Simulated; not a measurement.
HBe, charge +1, singlet, at a GFN2-xTB geometry (such geometries of metal compounds can be far from the true shape) (a state made from the parent by changing its charge).

Input for the program:
Input:
```yaml
crystal:
  periodic: [false, false, false]
  atoms:
    - {symbol: Be, position_ang: [-0.00000000, -0.00000000, -0.27954677]}
    - {symbol: H, position_ang: [0.00000000, 0.00000000, 1.11818707]}
basis:
  gaussian:
    orbitals: 6-311++G__.json
hamiltonian:
  xc: cam_b3lyp
total_charge: 1
```
The basis file holds 6-311++G** in the JSON format of the Basis Set Exchange.

Question: What is the computed number of basis functions (CAM-B3LYP/6-311++G** run with an electronic-structure code)?

Answer: 29

Question: Give the total energy at the level CAM-B3LYP/6-311++G**.

Answer: -14.9252 Eh
